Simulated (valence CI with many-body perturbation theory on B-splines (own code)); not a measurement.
Rn⁷³⁺: magnetic and hyperfine properties of the levels

Computed by relativistic CI+MBPT: three valence electrons over a frozen Dirac-Fock core [Ne], a basis of 11 s, 11 p, 10 d, 8 f, 5 g, 2 h functions for each j, with the one-electron correlation potential Σ1 (screened to all orders), the two-electron term Σ2, the three-electron term Σ3, Breit, model QED; selected single and double excitations, second order for the rest, scaled by the run's own slope (own B-spline code, finite nucleus).

The last digits are not significant, and no measured levels were compared; by estimate large intervals hold to a few tenths of a per cent, small ones and those within an open d or f shell to about a per cent.

A/g_I is the dipole constant over the nuclear g factor μ/I (μ in nuclear magnetons, uniformly magnetised nucleus), B/Q the quadrupole constant per barn. Both hold the static response of the core; the bare values leave it out. Large factors of s and p1/2 electrons are usually good to 5 to 10 %; those of open d and f shells near neutrality can be off by tens of per cent, and small factors of p3/2, d and f electrons come from cancelling terms and can be off by a factor of two or in sign, in half-filled shells by more. B is blank for J = 1/2, where it vanishes, and for nearly pure S terms. Energies count from the lowest level.

Levels are named by their leading jj configuration (3d3/2^4 stands for four electrons in 3d with j = 3/2), which in mixed levels can hold well under half, so a name can repeat and another be missing. Letters in brackets count levels of one name in rising energy.

| Level | E (eV) | g | A/g_I (MHz) | A/g_I bare | B/Q (MHz/b) | B/Q bare |
| --- | --- | --- | --- | --- | --- | --- |
| (3s^2 3p1/2) J=1/2 | 0.0 | 0.639 | 4290000 | 4220000 |  |  |
| (3s 3p1/2^2) J=1/2 | 215.7 | 2.049 | 1.24e+07 | 1.21e+07 |  |  |
| (3s^2 3p3/2) J=3/2 | 753.2 | 1.315 | 376000 | 374000 | 773000 | 765000 |
| (3s 3p1/2 3p3/2) J=3/2 [a] | 930.5 | 1.606 | 2600000 | 2560000 | 631000 | 624000 |
| (3s 3p1/2 3p3/2) J=5/2 | 953.2 | 1.321 | 3530000 | 3470000 | 679000 | 672000 |
| (3s 3p1/2 3p3/2) J=3/2 [b] | 975.9 | 0.968 | 416000 | 416000 | 317000 | 314000 |
| (3s 3p1/2 3p3/2) J=1/2 | 990.2 | 1.283 | -4900000 | -4800000 |  |  |
| (3s^2 3d3/2) J=3/2 | 1039.4 | 0.832 | 39700 | 47700 | 201000 | 203000 |
| (3s 3p1/2 3d3/2) J=3/2 [a] | 1181.1 | 0.773 | -522000 | -505000 | 299000 | 299000 |
| (3s^2 3d5/2) J=5/2 | 1190.2 | 1.185 | 115000 | 119000 | 157000 | 159000 |
| (3p1/2^2 3p3/2) J=3/2 | 1198.4 | 1.002 | 342000 | 343000 | 476000 | 472000 |
| (3s 3p1/2 3d3/2) J=5/2 | 1207.8 | 1.005 | 3440000 | 3380000 | 89000 | 92900 |
| (3s 3p1/2 3d3/2) J=1/2 | 1241.1 | 0.409 | -5220000 | -5110000 |  |  |
| (3s 3p1/2 3d3/2) J=3/2 [b] | 1252.9 | 1.263 | 2950000 | 2900000 | 180000 | 179000 |
| (3s 3p1/2 3d5/2) J=5/2 [a] | 1372.0 | 1.344 | 1150000 | 1140000 | 148000 | 151000 |
| (3s 3p1/2 3d5/2) J=7/2 | 1390.7 | 1.226 | 2430000 | 2400000 | 75500 | 79300 |
| (3s 3p1/2 3d5/2) J=5/2 [b] | 1402.7 | 1.029 | -35700 | -27400 | 151000 | 153000 |
| (3s 3p1/2 3d5/2) J=3/2 | 1407.3 | 1.111 | -3070000 | -3010000 | 85600 | 87500 |
| (3p1/2^2 3d3/2) J=3/2 | 1446.0 | 0.774 | 206000 | 208000 | 136000 | 139000 |
| (3p1/2^2 3d5/2) J=5/2 | 1630.0 | 1.185 | 68700 | 77600 | 126000 | 129000 |
| (3s 3p3/2^2) J=5/2 | 1697.1 | 1.434 | 2790000 | 2740000 | 102000 | 101000 |
| (3s 3p3/2^2) J=1/2 | 1743.0 | 1.939 | 1.24e+07 | 1.22e+07 |  |  |
| (3s 3p3/2^2) J=3/2 | 1751.5 | 1.184 | -2040000 | -1990000 | -80400 | -79500 |
| (3p1/2 3p3/2^2) J=5/2 | 1928.7 | 1.183 | 1780000 | 1750000 | 46300 | 46000 |
| (3p1/2 3p3/2^2) J=3/2 | 1937.4 | 1.424 | 101000 | 111000 | -11500 | -11600 |
| (3p1/2 3p3/2^2) J=1/2 | 1957.0 | 1.188 | 7540000 | 7400000 |  |  |
| (3s 3p3/2 3d3/2) J=3/2 [a] | 1961.6 | 1.257 | 930000 | 921000 | 19800 | 17000 |
| (3s 3p3/2 3d3/2) J=1/2 [a] | 1964.7 | 1.626 | 2120000 | 2090000 |  |  |
| (3s 3p3/2 3d3/2) J=7/2 | 1970.0 | 1.203 | 2000000 | 1970000 | 875000 | 870000 |
| (3s 3p3/2 3d3/2) J=5/2 [a] | 1970.3 | 1.175 | 870000 | 863000 | 381000 | 376000 |
| (3s 3p3/2 3d3/2) J=3/2 [b] | 2006.4 | 0.991 | 673000 | 668000 | -390000 | -385000 |
| (3s 3p3/2 3d3/2) J=5/2 [b] | 2019.6 | 0.974 | -307000 | -293000 | 401000 | 401000 |
| (3s 3p3/2 3d3/2) J=1/2 [b] | 2028.2 | 0.612 | 3020000 | 2970000 |  |  |
| (3s 3p3/2 3d5/2) J=9/2 | 2100.5 | 1.315 | 1550000 | 1530000 | 938000 | 932000 |
| (3s 3p3/2 3d5/2) J=5/2 [a] | 2127.3 | 1.338 | 2350000 | 2310000 | -417000 | -411000 |
| (3s 3p3/2 3d5/2) J=7/2 [a] | 2136.7 | 1.257 | 1010000 | 1000000 | 430000 | 429000 |
| (3s 3p3/2 3d5/2) J=3/2 [a] | 2141.9 | 1.132 | -1180000 | -1150000 | -440000 | -436000 |
| (3s 3p3/2 3d5/2) J=7/2 [b] | 2161.4 | 1.190 | -252000 | -239000 | 452000 | 452000 |
| (3p1/2 3p3/2 3d3/2) J=5/2 [a] | 2165.7 | 0.944 | 1140000 | 1120000 | -55900 | -53900 |
| (3s 3p3/2 3d5/2) J=1/2 | 2170.9 | 0.732 | -4030000 | -3950000 |  |  |

Cost: a run of the calculation behind this took 37 s of wall time on one thread of AMD EPYC 9B45 (Zen 5). The host was shared with other jobs.
